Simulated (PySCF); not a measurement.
## Dipole moment and polarisability of `CP(CP)CC#N`

C₄H₉NP₂.
Geometry (GFN2-xTB, Å), atoms numbered from 1 in this order:
```xyz
16
C4H9NP2 angstrom
C     -0.307    1.532    1.185
P     -0.433   -0.262    0.771
C      1.020   -0.381   -0.384
P      2.559   -0.322    0.669
C     -1.770   -0.109   -0.546
C     -1.855   -1.324   -1.297
N     -1.894   -2.297   -1.899
H     -0.216    2.148    0.291
H      0.573    1.672    1.812
H     -1.187    1.832    1.751
H      1.031    0.455   -1.091
H      0.964   -1.323   -0.937
H      2.366   -1.580    1.235
H      3.413   -0.827   -0.310
H     -2.724    0.073   -0.043
H     -1.547    0.724   -1.220
```

Level: B3LYP/def2-SVPD (PySCF), static field, nuclei fixed, core orbitals frozen in the response. The polarisability tensor in these axes (au):

```
x   115.50   0.72   8.90
y     0.72 101.11  13.40
z     8.90  13.40  95.57
```

Question: Give the principal values, the mean and the anisotropy Δα = √{½[(α1 − α2)² + (α2 − α3)² + (α1 − α3)²]}.

Answer: Principal values 83.32, 107.94 and 120.94 au; mean 104.06 au = 15.42 Å³ = 17.16 × 10⁻⁴⁰ C²·m²/J; Δα = 33.09 au (32 % of the mean).

Question: What is the dipole moment, and where does it point?

Answer: (0.42, 3.65, 1.04) D, 3.82 D in size, pointing from the negative to the positive side. Measured along this direction, the outermost atoms are N7 at the negative end and H9, H8 and H10 at the positive end.

Question: Find the Langevin capture rate constant for H3O+ (19.018 u) meeting this molecule (133.021 u), k = 2.342 × 10⁻⁹ cm³/s × √(α in Å³ / reduced mass in u).

Answer: The reduced mass is 16.64 u, so k = 2.25 × 10⁻⁹ cm³/s. The formula leaves out the permanent dipole, which adds to the capture rate.

Question: Give the principal axes and the span of the nuclei along them.

Answer: Largest value along (0.81, 0.35, 0.47), where the nuclei span 5.57 Å; middle along (-0.55, 0.73, 0.40), 5.29 Å; least along (-0.20, -0.58, 0.79), 2.74 Å. The response follows the extents in order.

Question: What are the principal values of the traceless quadrupole moment, Θ = ½Σq(3rr − r²1), about the centre of nuclear charge?

Answer: -21.81, 5.82, 15.99 D·Å. The values depend on the origin, since the dipole doesn't vanish. The electronic extent ⟨r²⟩ about the same centre is 1392 bohr², a root-mean-square distance of 2.36 Å for the 70 electrons.

Isolated species at its GFN2-xTB geometry (one conformer only).

The TDDFT B3LYP/def2-SVPD run behind this (16 atoms in its input) took 1.8 min (wall time) on one thread (processor not recorded).
